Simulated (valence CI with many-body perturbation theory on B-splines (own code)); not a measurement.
The numbers below are computed, except where a source is named.
**Level structure of Hs¹⁰³⁺**

Level of theory: valence CI with perturbative core correlation (CI+MBPT): three valence electrons over a frozen Dirac-Fock core [He], a basis of 11 s, 11 p, 9 d, 7 f, 5 g, 2 h, 1 i functions for each j, with the one-electron correlation potential Σ1, the two-electron term Σ2, the three-electron term Σ3, Breit, model QED; selected CI, second order for the rest (own B-spline code, finite nucleus).

No measured spectrum was set against this ion. As an estimate, large intervals hold to a few tenths of a per cent, small ones and those within an open d or f shell to about a per cent.

Levels 46 to 90 of 98, with energies above the lowest level, (2s^2 2p1/2) J=1/2. "Leading %" is the weight of the configuration and term that name the level; weights of strongly mixed levels are sums over their largest components and can fall short. In the jj column 3d3/2^4 stands for four electrons in 3d with j = 3/2.

| No. | Configuration | Term | J | E (eV) | Leading % | Second component | Leading jj |
| --- | --- | --- | --- | --- | --- | --- | --- |
| 46 | 2s2p4s | ⁴P° | 1/2 | 37509 | 80 | 18 % 2s2p4s ²P° | 2s 2p1/2 4s (100 %) |
| 47 | 2s2p4s | ⁴P° | 3/2 | 37545 | 56 | 43 % 2s2p4s ²P° | 2s 2p1/2 4s (99 %) |
| 48 | 2s2p3s | ⁴P° | 5/2 | 37549 | 100 |  | 2s 2p3/2 3s (100 %) |
| 49 | 2s2p4p | ⁴D | 1/2 | 37557 | 69 | 21 % 2s2p4p ²P | 2s 2p1/2 4p1/2 (100 %) |
| 50 | 2s2p4s | ²P° | 1/2 | 37563 | 91 | 9 % 2s2p4s ⁴P° | 2s 2p1/2 4s (100 %) |
| 51 | 2s2p4p | ⁴D | 3/2 | 37594 | 38 | 36 % 2s2p4p ²D | 2s 2p1/2 4p1/2 (100 %) |
| 52 | 2s2p3s | ²P° | 3/2 | 37603 | 72 | 27 % 2s2p3s ⁴P° | 2s 2p3/2 3s (99 %) |
| 53 | 2s2p4p | ⁴P | 1/2 | 37621 | 42 | 31 % 2s2p4p ²S | 2s 2p1/2 4p1/2 (100 %) |
| 54 | 2s2p3p | ²D | 5/2 | 37714 | 44 | 38 % 2s2p3p ⁴D | 2s 2p3/2 3p1/2 (99 %) |
| 55 | 2s2p3p | ⁴P | 3/2 | 37722 | 45 | 28 % 2s2p3p ⁴S | 2s 2p3/2 3p1/2 (100 %) |
| 56 | 2s2p3s | ²P° | 1/2 | 37723 | 89 | 11 % 2s2p3s ⁴P° | 2s 2p3/2 3s (100 %) |
| 57 | 2s2p3s | ²P° | 3/2 | 37743 | 83 | 17 % 2s2p3s ⁴P° | 2s 2p3/2 3s (100 %) |
| 58 | 2s2p3p | ²P | 1/2 | 37874 | 45 | 22 % 2s2p3p ²S | 2s 2p3/2 3p1/2 (98 %) |
| 59 | 2s2p3p | ²D | 3/2 | 37874 | 60 | 19 % 2s2p3p ²P | 2s 2p3/2 3p1/2 (99 %) |
| 60 | 2p²3s | ⁴P | 3/2 | 38060 | 88 | 8 % 2p²3s ²P | 2p1/2 2p3/2 3s (100 %) |
| 61 | 2p²3s | ²D | 5/2 | 38071 | 66 | 34 % 2p²3s ⁴P | 2p1/2 2p3/2 3s (99 %) |
| 62 | 2p²3s | ²P | 1/2 | 38072 | 31 | 23 % 2p²4s ⁴P | 2p1/2^2 4s (52 %) |
| 63 | 2p²3s | ²P | 1/2 | 38084 | 35 | 21 % 2p²4s ⁴P | 2p1/2 2p3/2 3s (52 %) |
| 64 | 2p²3s | ²D | 3/2 | 38086 | 63 | 36 % 2p²3s ²P | 2p1/2 2p3/2 3s (99 %) |
| 65 | 2p²4p | ²P° | 1/2 | 38121 | 48 | 37 % 2p²4p ⁴D° | 2p1/2^2 4p1/2 (98 %) |
| 66 | 2p²3p | ⁴P° | 1/2 | 38157 | 50 | 28 % 2p²3p ⁴D° | 2p1/2 2p3/2 3p1/2 (100 %) |
| 67 | 2p²3p | ⁴D° | 3/2 | 38160 | 52 | 24 % 2p²3p ²D° | 2p1/2 2p3/2 3p1/2 (100 %) |
| 68 | 2p²3p | ²F° | 5/2 | 38164 | 51 | 30 % 2p²3p ²D° | 2p1/2 2p3/2 3p1/2 (100 %) |
| 69 | 2p²3p | ²P° | 3/2 | 38282 | 44 | 22 % 2p²3p ²D° | 2p1/2 2p3/2 3p1/2 (99 %) |
| 70 | 2s²4p | ²P° | 3/2 | 38395 | 98 |  | 2s^2 4p3/2 (98 %) |
| 71 | 2s²4d | ²D | 3/2 | 38428 | 98 |  | 2s^2 4d3/2 (98 %) |
| 72 | 2s²4d | ²D | 5/2 | 38681 | 98 |  | 2s^2 4d5/2 (98 %) |
| 73 | 2s²4f | ²F° | 5/2 | 38696 | 98 |  | 2s^2 4f5/2 (98 %) |
| 74 | 2s2p4p | ⁴P | 3/2 | 38708 | 31 | 26 % 2s2p4p ⁴D | 2s 2p1/2 4p3/2 (100 %) |
| 75 | 2s2p4d | ⁴F° | 3/2 | 38736 | 56 | 16 % 2s2p4d ²D° | 2s 2p1/2 4d3/2 (100 %) |
| 76 | 2s2p4p | ²D | 5/2 | 38747 | 44 | 39 % 2s2p4p ⁴D | 2s 2p1/2 4p3/2 (99 %) |
| 77 | 2s2p4p | ²D | 3/2 | 38749 | 40 | 27 % 2s2p4p ²P | 2s 2p1/2 4p3/2 (100 %) |
| 78 | 2s2p4p | ²P | 1/2 | 38750 | 45 | 22 % 2s2p4p ²S | 2s 2p1/2 4p3/2 (100 %) |
| 79 | 2s2p4d | ²F° | 5/2 | 38773 | 39 | 35 % 2s2p4d ⁴F° | 2s 2p1/2 4d3/2 (100 %) |
| 80 | 2s2p4d | ²D° | 3/2 | 38780 | 29 | 22 % 2s2p4d ²P° | 2s 2p1/2 4d3/2 (100 %) |
| 81 | 2s2p4d | ⁴D° | 1/2 | 38784 | 51 | 44 % 2s2p4d ²P° | 2s 2p1/2 4d3/2 (100 %) |
| 82 | 2s²4f | ²F° | 7/2 | 38812 | 98 |  | 2s^2 4f7/2 (98 %) |
| 83 | 2s2p4d | ⁴D° | 5/2 | 38991 | 28 | 26 % 2s2p4d ⁴P° | 2s 2p1/2 4d5/2 (100 %) |
| 84 | 2s2p4f | ⁴G | 5/2 | 39002 | 42 | 19 % 2s2p4f ²D | 2s 2p1/2 4f5/2 (100 %) |
| 85 | 2s2p4d | ²F° | 7/2 | 39028 | 44 | 34 % 2s2p4d ⁴F° | 2s 2p1/2 4d5/2 (100 %) |
| 86 | 2s2p4d | ²F° | 5/2 | 39034 | 36 | 30 % 2s2p4d ²D° | 2s 2p1/2 4d5/2 (100 %) |
| 87 | 2s2p4d | ²P° | 3/2 | 39037 | 40 | 29 % 2s2p4d ²D° | 2s 2p1/2 4d5/2 (100 %) |
| 88 | 2s2p4f | ²G | 7/2 | 39041 | 42 | 31 % 2s2p4f ⁴G | 2s 2p1/2 4f5/2 (100 %) |
| 89 | 2s2p4f | ⁴G | 5/2 | 39043 | 32 | 31 % 2s2p4f ²F | 2s 2p1/2 4f5/2 (100 %) |
| 90 | 2s2p4f | ⁴F | 3/2 | 39044 | 45 | 44 % 2s2p4f ²D | 2s 2p1/2 4f5/2 (100 %) |

Cost: the run behind this took 2.7 min of wall time on one thread of Intel Xeon Platinum 8259CL (Skylake/Cascade Lake). The host was shared with other jobs.
